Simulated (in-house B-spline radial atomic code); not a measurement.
What moves the levels of neutral curium ([Rn] 5f7 6d1 7s2)? Method: Dirac-Hartree-Fock, average of configuration, Fermi nucleus of rms radius 5.81532 fm. Calculated with a B-spline radial code for spherical atoms.

Baseline run (computed): total energy -31324.4839 hartree, 1s1/2 at -4748.208 hartree, 6d5/2 at -4.8073 eV with <r> = 3.185 bohr.

Scaling the speed of light c (a factor of 100 is close to the non-relativistic limit):

```tsv
c/c0	ΔE (hartree)	6d5/2 level (eV)	6d5/2 <r> (bohr)
0.95	-446.96	-4.51071	3.269
0.98	-166.1	-4.69416	3.216
1.02	151.7	-4.91372	3.158
3	2680.1	-7.14876	2.76
100	2933.4	-7.42391	2.726
```

Changing the nucleus:

| nucleus | ΔE (eV) |
| --- | --- |
| Gaussian nucleus of rms radius 5.81532 fm | -7.39 |
| uniform spherical nucleus of rms radius 5.81532 fm | 1.49 |
| Gaussian nucleus of rms radius 0.01 fm | -732 |
| Fermi nucleus of rms radius 5.699 fm | -20.5 |
| Fermi nucleus of rms radius 5.9316 fm | 20.6 |

A larger nucleus binds the electrons less, roughly as the density at the nucleus times the change of the nuclear <r²>. At equal rms radius the shape enters only through higher moments. A radius of 0.01 fm is nearly a point.

Q: The nuclear charge is raised by 0.1. What does the Hellmann-Feynman theorem predict for the energy, and what is found?

A: dE/dZ ≈ -Σ<1/r>, which is -850.647 at the start and -852.276 at the end; their mean times 0.1 is -85.146 hartree, and the two runs differ by -85.125 hartree. The gap comes from the finite nucleus, inside which the potential is weaker than 1/r.

Run times: 12 timed runs behind this took 1.8 to 4.2 s of wall time each (median 2.5 s), on one thread (processor not recorded).
